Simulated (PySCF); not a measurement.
Solvent effects on NMR parameters

Numbering as in the mapped SMILES `[O:1]=[Mn:2](=[O:3])(=[O:4])[O-:5]`.

GIAO PBE0/pcSseg-1 in PySCF on one PBE0-D3(BJ)/def2-SVP conformer, non-relativistic, equivalent nuclei averaged. Solvents enter as an IEF-PCM continuum (chloroform with ε = 4.7, dimethylsulfoxide with ε = 46.8) around the gas-phase geometry.

Gas phase, σ in ppm: O1/O3/O4/O5 -939.8, Mn2 -4349.6. Dipole moment 0.00 D.

Question: How does each σ change in the continuum?

Answer: 
| atoms | environment | Δσ, chloroform | Δσ, dimethylsulfoxide |
| --- | --- | --- | --- |
| O1/O3/O4/O5 | oxygen bonded to Mn | +1.2 | +1.7 |
| Mn2 | Mn bonded to 4 O | -8.7 | -11.0 |

Changes are relative to the gas phase.

Question: Which nuclei move most (in ppm), and what does the model miss?

Answer: Mn2 (Mn bonded to 4 O, -11.0 ppm) in dimethylsulfoxide. A continuum only polarises the solute; specific hydrogen bonds, the anisotropy of aromatic solvents and changes of geometry or conformer are outside it, as are counter-ions.

Time and hardware: 3 timed runs behind this (PBE0/pcSseg-1 NMR shielding; inputs of 5 atoms) took 14 to 27 s of wall time each, on one thread (processor not recorded).
